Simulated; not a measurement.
Program: an electronic-structure code.

The input (input.yaml):

```yaml
crystal:
  periodic: [false, false, false]
  atoms:
    - { symbol: B, position_ang: [0.160476, -2.176688, 0.076038] }
    - { symbol: Si, position_ang: [0.099841, -0.326561, 0.621453] }
    - { symbol: "N", position_ang: [1.320135, 0.179157, 1.82371] }
    - { symbol: B, position_ang: [-1.068493, 1.09214, -0.032987] }
    - { symbol: C, position_ang: [-0.968405, 0.73752, -1.565381] }
    - { symbol: "N", position_ang: [0.328391, 0.87958, -0.78161] }
    - { symbol: H, position_ang: [0.04777, -2.490454, -1.05479] }
    - { symbol: H, position_ang: [0.203102, -3.039485, 0.879748] }
    - { symbol: H, position_ang: [0.881411, 0.820071, 2.54482] }
    - { symbol: H, position_ang: [1.622954, -0.662269, 2.391907] }
    - { symbol: H, position_ang: [-1.469182, 2.052721, 0.502261] }
    - { symbol: H, position_ang: [-1.121277, -0.254576, -2.033816] }
    - { symbol: H, position_ang: [-1.10449, 1.562446, -2.28929] }
    - { symbol: H, position_ang: [1.054766, 1.597298, -1.053165] }
basis:
  gaussian: { orbitals: STO-3G }
hamiltonian:
  xc: pbe
neb:
  order_check: false
  images: 5
  f_tol: 0.03
  max_iterations: 8
  spring: 0.5
  final_atoms:
    - { symbol: B, position_ang: [0.11115827, -2.21789669, 0.06931955] }
    - { symbol: Si, position_ang: [-0.00175176, -0.38751377, 0.66299225] }
    - { symbol: "N", position_ang: [0.93709887, -0.04509425, 2.09741791] }
    - { symbol: B, position_ang: [-1.07423713, 1.08131606, -0.02520438] }
    - { symbol: C, position_ang: [-0.92080307, 0.74505656, -1.55674663] }
    - { symbol: "N", position_ang: [0.34904114, 0.85681013, -0.72262781] }
    - { symbol: H, position_ang: [-0.0538866, -2.50220224, -1.06312432] }
    - { symbol: H, position_ang: [0.25517235, -3.09820228, 0.84104889] }
    - { symbol: H, position_ang: [0.9459346, 0.95771797, 2.4081619] }
    - { symbol: H, position_ang: [1.93020372, -0.3877545, 2.11347174] }
    - { symbol: H, position_ang: [-1.47917168, 2.04581209, 0.4997137] }
    - { symbol: H, position_ang: [-1.07126794, -0.23912451, -2.04202142] }
    - { symbol: H, position_ang: [-1.01620109, 1.57920694, -2.27636302] }
  initial_path: idpp
```

Run as:

```bash
$ dft run input.yaml --threads 1 --pin off --max-ram 2048MiB --backend cpu --events-out ev --progress --plain --runs-dir out
```

Question: What does the program answer?

Answer: The input was rejected before any iteration.

```
Error: invalid value for `neb.final_atoms`: lists 13 atoms but crystal.atoms has 14 — the final endpoint must contain the same atoms in the same order
```

The PBE/STO-3G path search behind this (14 atoms in its input) lasted 0.03 s of wall time on one thread of Arm Neoverse V1. The host was shared, and the program was a development build.
